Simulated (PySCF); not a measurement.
Species: C3H11AlNO (charge -1).
Atom-mapped SMILES: `[CH3:1][O:2][AlH2-:3][N:4]([CH3:5])[CH3:6]` (hydrogens: H7, H8, H9 on C1; H10, H11 on Al3; H12, H13, H14 on C5; H15, H16, H17 on C6)

Torsions of this conformer, `[CH3:1][O:2][AlH2-:3][N:4]([CH3:5])[CH3:6]`: C1–O2–Al3–N4 -162°, O2–Al3–N4–C5 -9°.

The closed-shell ground state was solved at several levels (PySCF, density fitting, gas phase, non-relativistic). Geometry: PBE0-D3(BJ)/def2-SVP, one conformer, isolated ion. The geometry's basis has no diffuse functions, a weakness for an anion. No diffuse functions stand in pcSseg-1, which bears on an anion's orbital energies.

```tsv
level	basis functions	total energy (Eh)	HOMO (eV)	LUMO (eV)	gap (eV)
PBE0/pcSseg-1	164	-492.9787	-0.93	5.28	6.21
B3LYP/def2-SVPD	215	-493.2210	-0.91	3.67	4.58
```

Problem. Estimate the row for HF/pcSseg-1, a basis of 164 functions; the other rows only guide the guess.

Solution. Total energy -491.2440 Eh, HOMO -4.04 eV, LUMO 8.06 eV, gap 12.10 eV.

Problem. Over all these levels, which gives the widest orbital gap and which the narrowest?

Solution. HF/pcSseg-1 (Hartree–Fock, all exact exchange) has the widest, 12.10 eV, and B3LYP/def2-SVPD (global hybrid, 20 % exact exchange) the narrowest, 4.58 eV. Functional and basis both differ between the two, so the spread mixes both effects.

Wall-clock times with 17 atoms in the input: HF/pcSseg-1 NMR shielding, 8.7 s; PBE0/pcSseg-1 NMR shielding, 19 s; TDDFT B3LYP/def2-SVPD, 65 s. They ran on one thread (processor not recorded). The times give a sense of scale, and aren't a controlled comparison.
